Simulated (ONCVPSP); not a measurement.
# Pseudopotential generation for Pu: ONCV, PBE, scalar-relativistic.

| Item | Value |
| --- | --- |
| Element | Pu |
| Generator | ONCVPSP 4.0.1 |
| Type | optimised norm-conserving Vanderbilt (ONCV) |
| Functional | PBE |
| Relativity | scalar-relativistic |
| Frozen core | [Xe] 4f14 5d10 |
| Valence charge | 16 |
| Reference configuration | 5f5 6s2 6p6 6d1 7s2 |
| Partial waves | 6s+7s: rc 2.45 bohr, ncon 3, nbas 7, qcut 5.3 1/bohr, 3 projectors, debl 1.4 Ha; 6p: rc 2.45 bohr, ncon 3, nbas 8, qcut 6.3 1/bohr, 2 projectors, debl 2.1 Ha; 6d: rc 3.80 bohr, ncon 4, nbas 9, qcut 3.5 1/bohr, 3 projectors, debl 0.8 Ha; 5f: rc 1.65 bohr, ncon 4, nbas 9, qcut 9.6 1/bohr, 2 projectors, debl 2.8 Ha |
| Local potential | polynomial inside 1.60 bohr (lpopt 5, dvloc0 1 Ha) |
| Core correction | none |

All-electron outer shells of the reference configuration (PBE, scalar-relativistic, ld1.x):

```
shell  level (eV)  outermost node (bohr)  outermost maximum (bohr)
   5d     -110.20                   0.41                      0.76
   6s      -52.01                   0.75                      1.29
   6p      -24.68                   0.85                      1.54
   5f       -5.15                   0.42                      0.98
   7s       -4.38                   1.67                      3.34
   6d       -2.19                   1.02                      2.33
```

Problem. Estimate the cutoffs (Ha) at which the residual kinetic energy of the hardest occupied pseudo-wave falls to 1 and 0.1 mHa per electron.

Solution. 39 Ha and 43 Ha.

Problem. Does the potential have ghost states?

Solution. No bound ghost flagged; GHOST(+) flagged for d at 45.3 eV, s at 111.2 eV.

Problem. Which valence shell sets the plane-wave cutoff?

Solution. 5f: 39 Ha for 1 mHa per electron, against 11 Ha for 6p.

Problem. Tests: 5f6 6s2 6p6 6d0 7s2; 5f6 6s2 6p6 6d0 7s1; 5f6 6s2 6p6 6d0 7s0; 5f6 6s2 6p6 6d0.5 7s1.5. Which has the largest error in its energy relative to the reference configuration, and how large is it?

Solution. 5f6 6s2 6p6 6d0 7s2, with -64 meV (all-electron minus pseudo) on -1.83 eV.

Timing: the ONCVPSP run behind this needed 9.8 s on one thread (processor not recorded).
